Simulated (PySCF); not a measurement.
How methods differ on the ionisation energy of Ds⁷⁴⁺

Ds⁷⁴⁺ [Kr] → Ds⁷⁵⁺ [Ar] 3d10 4s2 4p5 [4p1/2^2 4p3/2^3, M_J = 3/2], as a difference of total energies. All numbers are calculated (PySCF 2.14, the two-component X2C-1e Hamiltonian, in an even-tempered Gaussian basis (15 s from 16 bohr⁻², ratio 2.8; 14 p from 21 bohr⁻², ratio 2.8; 9 d from 37 bohr⁻², ratio 2.8; 4 f from 89 bohr⁻², ratio 3)). Correlated levels: [Ne] frozen; the 70 highest virtual spinors dropped. "Screened" scales the spin-orbit matrix elements by Boettger's factors to mimic the two-electron term; Breit and QED terms are absent.

```csv
method,ionisation energy (eV)
GHF (screened spin-orbit),5980.9
GMP2 (screened spin-orbit),5982.3
```

Breit and QED terms and the two-electron picture change are absent.

For comparison: 5990 ± 90 eV (theoretical estimate listed by NIST; NIST Atomic Spectra Database, ionization energies).
